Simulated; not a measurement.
[RuCp2]+ (C₁₀H₁₀Ru⁺), relaxed as a doublet with UKS r2SCAN-D4/def2-SVP, starting from the GFN2-xTB geometry. Force threshold 0.03 eV/Å.

In the def2 sets Ru takes a core potential; there is no spin–orbit coupling. The relaxation made no stability test and no search for a lower SCF solution.

Start:

```xyz
21

Ru    0.001    0.001    0.001
C    -1.434    0.618    1.585
C    -2.151    0.427    0.369
C    -1.657    1.363   -0.585
C    -0.634    2.131    0.042
C    -0.496    1.671    1.383
H    -1.662    0.149    2.534
H    -3.016   -0.211    0.239
H    -2.083    1.554   -1.561
H    -0.152    3.005   -0.379
H     0.107    2.136    2.152
C     2.156   -0.445   -0.323
C     1.469   -0.591   -1.562
C     0.513   -1.637   -1.415
C     0.609   -2.138   -0.085
C     1.625   -1.401    0.590
H     3.025    0.178   -0.151
H     1.727   -0.097   -2.490
H    -0.076   -2.071   -2.213
H     0.106   -3.016    0.298
H     2.023   -1.626    1.572
```

```csv
step,energy (eV),largest force component (eV/Å),SCF passes
1,-13096.8914,0.599,208
2,-13097.1091,0.541,46
3,-13097.1427,0.139,47
4,-13097.1441,0.020,47
5,-13097.1443,0.008,33
```

Force components are those of the run's own axes.

End:

```csv
atom,x (Å),y (Å),z (Å)
Ru1,0.000,0.000,0.000
C2,-1.454,0.613,1.583
C3,-2.192,0.437,0.375
C4,-1.680,1.357,-0.587
C5,-0.620,2.109,0.021
C6,-0.480,1.646,1.374
H7,-1.601,0.046,2.504
H8,-2.995,-0.284,0.211
H9,-2.027,1.456,-1.618
H10,-0.049,2.913,-0.445
H11,0.217,2.037,2.117
C12,2.195,-0.454,-0.324
C13,1.485,-0.576,-1.556
C14,0.495,-1.607,-1.407
C15,0.599,-2.120,-0.070
C16,1.652,-1.404,0.589
H17,3.001,0.251,-0.114
H18,1.662,0.020,-2.453
H19,-0.186,-1.965,-2.180
H20,0.008,-2.933,0.355
H21,1.970,-1.542,1.625
```

By distances, no bond broke or formed. The bond that changes most is Ru1–C3, from 2.22 to 2.27 Å (atoms count from 1).

The force fell under the threshold at step 4, but the optimiser went on. No frequencies were taken in this run, so the end may be a saddle point.

Run time 2.9 min (4 threads of Intel Xeon on a shared host), peak host memory 1.1 GiB.
